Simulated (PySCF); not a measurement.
From one molecule to another.

First species: C5H12SSi.
SMILES: `C[SiH2]SC1(C)CC1`

Second species: C3H4O3Si.
Numbering: `[O:1]=[C:2]1[O:3][CH:4]=[CH:5][O:6][SiH2:7]1` (hydrogens: H8 on C4; H9 on C5; H10, H11 on Si7)

Geometry (GFN2-xTB, Å), atoms numbered from 1 in this order:
```
atom  x, y, z in Å
O1    -1.513    2.203   -0.046
C2    -0.792    1.239   -0.022
O3     0.548    1.461    0.084
C4     1.471    0.455    0.121
C5     1.249   -0.853    0.063
O6     0.030   -1.430   -0.047
Si7   -1.376   -0.585   -0.123
H8     2.470    0.853    0.208
H9     2.062   -1.562    0.101
H10   -2.163   -0.927    1.054
H11   -1.982   -0.850   -1.420
```

Levels: CAM-B3LYP/def2-SVPD for dipole moment, HOMO energy, LUMO energy, HOMO–LUMO gap, static isotropic polarisability and electronic spatial extent ⟨r²⟩ about the centre of nuclear charge; TDDFT CAM-B3LYP/def2-SVPD for lowest singlet excitation; TDA CAM-B3LYP/def2-SVPD for lowest triplet excitation (Tamm–Dancoff); GFN2-xTB for rotational constant A and rotational constant C. Geometries: GFN2-xTB. All species are isolated and taken at one optimised geometry, non-relativistic unless stated; the electronic structure was computed with PySCF and density fitting.

Dipoles, sizes and rotational constants follow the conformer. The torsions of the flexible species, by atom-mapped SMILES:
- `[CH3:1][SiH2:2][S:3][C:4]1([CH3:5])[CH2:6][CH2:7]1`: C1–Si2–S3–C4 178°, Si2–S3–C4–C5 77°

Values for the first species:

* Dipole moment: 1.18 D
* HOMO energy: -8.01 eV
* LUMO energy: 1.00 eV
* HOMO–LUMO gap: 9.01 eV
* Lowest singlet excitation: 5.64 eV
* Lowest triplet excitation (Tamm–Dancoff): 5.27 eV
* Static isotropic polarisability: 105.3 au
* Electronic spatial extent ⟨r²⟩ about the centre of nuclear charge: 1400 bohr²
* Rotational constant A: 3.668 GHz
* Rotational constant C: 0.950 GHz

(1) Estimate the same properties for the second species, and the change in each.

Answers

(1) 
```csv
property,first,second,second less first
dipole moment,1.18 D,3.21 D,+2.03 D
HOMO energy,-8.01 eV,-8.32 eV,-0.31 eV
LUMO energy,1.00 eV,-0.14 eV,-1.14 eV
HOMO–LUMO gap,9.01 eV,8.18 eV,-0.83 eV
lowest singlet excitation,5.64 eV,4.69 eV,-0.95 eV
lowest triplet excitation (Tamm–Dancoff),5.27 eV,3.97 eV,-1.30 eV
static isotropic polarisability,105.3 au,66.4 au,-38.9 au
electronic spatial extent ⟨r²⟩ about the centre of nuclear charge,1400 bohr²,775 bohr²,-625 bohr²
rotational constant A,3.668 GHz,3.467 GHz,-0.201 GHz
rotational constant C,0.950 GHz,1.481 GHz,+0.531 GHz
```

On the first: S1 lies 3.37 eV below the HOMO–LUMO gap; its leading configuration is HOMO→LUMO, weight 0.67.

On the second: The dipole matches unit charges of opposite sign 0.67 Å apart (1 e·Å = 4.8032 D).

Of two timed runs behind this (TDDFT CAM-B3LYP/def2-SVPD; inputs of 11 to 19 atoms), the shorter needed 60 s of wall time and the longer 2 min, on one thread of Arm Neoverse N1. The hosts were shared with other jobs.
